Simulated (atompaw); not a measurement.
# Building the PAW (atompaw) potential for Cr (LDA (PW92), scalar-relativistic).

```json
{
 "Element": "chromium",
 "Generator": "atompaw 4.2.0.5",
 "Type": "PAW",
 "Functional": "LDA (PW92)",
 "Relativity": "scalar-relativistic",
 "Frozen core": "[Ne]",
 "Valence charge": "14",
 "Reference configuration": "3s2 3p6 3d4 4s0 4p0 (charge +2)",
 "Partial waves": "3s (bound): rc 1.20 bohr; 4s (bound, empty): rc 1.80 bohr; 3p (bound): rc 1.25 bohr; 4p (bound, empty): rc 1.80 bohr; 3d (bound): rc 1.80 bohr; 3d channel at -1 Ry: rc 1.80 bohr",
 "Local potential": "troulliermartins scheme with l = 3 at 0.5 Ry, radius 1.40 bohr",
 "Core correction": "smooth core density matched at 1.60 bohr",
 "Augmentation charge": "sinc compensation charge, radius 1.50 bohr; PAW radius 1.80 bohr; waves and projectors: custom rrkj gramschmidtortho"
}
```

All-electron outer shells of the reference configuration (LDA (PW92), scalar-relativistic, ld1.x):

```tsv
shell	level (eV)	outermost node (bohr)	outermost maximum (bohr)
2p	-581.84	–	0.20
3s	-94.79	0.36	0.78
3p	-66.44	0.33	0.80
3d	-23.14	–	0.82
4s	-18.76	1.10	2.33
4p	-13.45	1.20	2.74
```

Q: Does this generation succeed?

A: No. atompaw 4.2.0.5 stopped with "atompaw: The overlap operator has at least one negative eigenvalue!": the overlap operator built from these waves and projectors is not positive definite.

Run time: the atompaw run behind this lasted 4.5 s of wall time on one thread (processor not recorded).
